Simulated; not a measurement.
Minus the highest occupied eigenvalue as an estimate of the ionisation energy, La20+ to La39+. The LB94 potential has the -1/r tail that LDA and GGA lack but no energy functional. Calculated with a radial shooting solver on a logarithmic mesh with Libxc functionals: Dirac Kohn-Sham, LB94 model potential, spin-unpolarised, spherical densities, finite nucleus; open shells fill j = l - 1/2 first; Fermi nuclear charge, rms radius 4.855 fm.

species,configuration,HOMO,-e(HOMO) (eV),<r> (bohr),"IE, NIST (eV)",kind
La20+,[Kr] 4d1,4d3/2,567.50,0.650,566,theory
La21+,[Kr],4p3/2,697.43,0.633,696,theory
La22+,[Ar] 3d10 4s2 4p5,4p3/2,734.15,0.626,731,theory
La23+,[Ar] 3d10 4s2 4p4,4p3/2,771.39,0.620,770,theory
La24+,[Ar] 3d10 4s2 4p3,4p3/2,809.17,0.614,806,theory
La25+,[Ar] 3d10 4s2 4p2,4p1/2,871.94,0.590,865,theory
La26+,[Ar] 3d10 4s2 4p1,4p1/2,911.87,0.584,906,theory
La27+,[Ar] 3d10 4s2,4s1/2,1009.9,0.576,995,theory
La28+,[Ar] 3d10 4s1,4s1/2,1051.3,0.571,1039.1,semi-emp.
La29+,[Ar] 3d10,3d5/2,1787.7,0.253,1800,theory
La30+,[Ar] 3d9,3d5/2,1875.9,0.250,1884,theory
La31+,[Ar] 3d8,3d5/2,1965.7,0.248,1974,theory
La32+,[Ar] 3d7,3d5/2,2057.1,0.245,2069,theory
La33+,[Ar] 3d6,3d5/2,2150.0,0.242,2162,theory
La34+,[Ar] 3d5,3d5/2,2244.4,0.239,2259,theory
La35+,[Ar] 3d4,3d3/2,2362.1,0.234,2377,theory
La36+,[Ar] 3d3,3d3/2,2460.7,0.231,2473,theory
La37+,[Ar] 3d2,3d3/2,2560.7,0.229,2577,theory
La38+,[Ar] 3d1,3d3/2,2662.2,0.226,2674,theory
La39+,[Ar],3p3/2,2944.6,0.258,2950,theory

Reference values: NIST Atomic Spectra Database (exp. = measured, semi-emp. = semi-empirical, theory = theoretical value adopted there). Spin polarisation and multiplet splitting are left out.

Beside tabulated values, note that spin-unpolarised runs miss the spin-polarisation part of the exchange energy of open shells.

Timing: 20 timed runs behind this took 0.04 to 0.08 s of wall time each (median 0.06 s), on one thread (processor not recorded).
